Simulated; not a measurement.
`CC(I)CI` + H₂ → `CI` + `CCI`  (hydrogenolysis of a C–C bond)

Isolated molecules relaxed with PBE0-D4/def2-TZVP; ΔE leaves out vibrations. CCSD(T)/CBS is the MP2 limit (def2-TZVPP, def2-QZVPP) plus CCSD(T) − MP2 in def2-TZVPP, frozen cores. This one scheme is used for every species. DFT in def2-TZVPP. B3LYP here is the variant with VWN-RPA as its local correlation; programs differ in this. HSE06 is defined as in plane-wave codes. def2 core potentials past Kr. For I outer-core shells are correlated without core-valence functions, which leaves a few kJ/mol of doubt a bond. One conformer a species, not always the lowest.

| level | ΔE (kcal/mol) | difference from CCSD(T)/CBS |
| --- | --- | --- |
| LDA (SPW92) | -8.5 | 1.4 |
| PBE-D4 | -10.2 | -0.3 |
| revPBE-D4 | -8.6 | 1.3 |
| BLYP-D4 | -10.1 | -0.2 |
| r2SCAN-D4 | -11.0 | -1.1 |
| B97M-V | -12.7 | -2.8 |
| PBE0-D4 | -11.6 | -1.7 |
| B3LYP-D4 | -11.6 | -1.7 |
| r2SCANh-D4 | -11.4 | -1.5 |
| r2SCAN0-D4 | -12.1 | -2.2 |
| HSE06-D4 | -11.6 | -1.7 |
| BHLYP-D4 | -13.1 | -3.2 |
| CAM-B3LYP-D4 | -13.2 | -3.3 |
| ωB97X-V | -12.6 | -2.7 |
| ωB97M-V | -12.1 | -2.2 |
| B2PLYP | -13.4 | -3.5 |
| PBE-QIDH | -11.8 | -1.9 |
| PBE | -13.1 | -3.2 |
| BLYP | -16.1 | -6.2 |
| r2SCAN | -11.8 | -1.9 |
| PBE0 | -14.2 | -4.3 |
| B3LYP | -16.4 | -6.5 |
| r2SCANh | -12.3 | -2.4 |
| HSE06 | -14.1 | -4.2 |
| BHLYP | -17.2 | -7.3 |
| CAM-B3LYP | -16.0 | -6.1 |
| LC-ωPBE | -15.5 | -5.6 |
| RPA@PBE/def2-TZVPP | -10.8 | -0.9 |
| HF/def2-SVP | -20.4 | -10.5 |
| CCSD/def2-SVP | -12.6 | -2.7 |
| CCSD(T)/def2-SVP | -10.9 | -1.0 |
| HF/def2-TZVPP | -20.7 | -10.8 |
| MP2/def2-TZVPP | -7.7 | 2.2 |
| SCS-MP2/def2-TZVPP | -10.3 | -0.4 |
| CCSD(T)/def2-TZVPP | -10.7 | -0.8 |
| HF/def2-QZVPP | -20.8 | -10.9 |
| MP2/def2-QZVPP | -7.3 | 2.6 |
| SCS-MP2/def2-QZVPP | -10.0 | -0.1 |
| HF/CBS(def2) | -20.8 | -10.9 |
| CCSD/CBS(def2) | -12.0 | -2.1 |
| CCSD(T)/CBS | -9.9 | 0 |

Largest T1 diagnostic among the species: 0.009.

From PBE to PBE0 (25 % exact exchange), in def2-TZVPP and without D4, ΔE moves by −1.1 kcal/mol. At CCSD(T), def2-SVP lies −1.0 kcal/mol from the extrapolated value and def2-TZVPP −0.8 kcal/mol. In def2-TZVPP, CCSD(T) changes the Hartree–Fock value by +10.0 kcal/mol (the triples alone add +2.1 kcal/mol) and MP2 changes it by +13.0 kcal/mol.

CCSD(T)/CBS has its own doubt, a few kJ/mol and more with outer-core shells, so smaller differences from it don't rank the levels.

Wall-clock times of runs on species here (2 to 11 atoms): revPBE-D4/def2-TZVPP single point (4 runs), 0.1 to 3.9 s each on 2 to 4 threads, plus one NVIDIA H100 GPU for one of the runs; BHLYP-D4/def2-TZVPP single point (4 runs), 0.1 to 7 s each on 2 to 4 threads, plus one NVIDIA H100 GPU for one of the runs; B97M-V/def2-TZVPP single point (4 runs), 0.15 to 6.5 s each on 2 to 4 threads, plus one NVIDIA H100 GPU for one of the runs; PBE0-D4/def2-TZVP vibrational analysis (4 runs), 0.15 s to 2.3 min each on 2 to 4 threads, plus one NVIDIA H100 GPU for one of the runs. They ran on various AMD EPYC and Arm Neoverse processors (where recorded). Some hosts and some GPUs were shared with other jobs. The program was a development build.
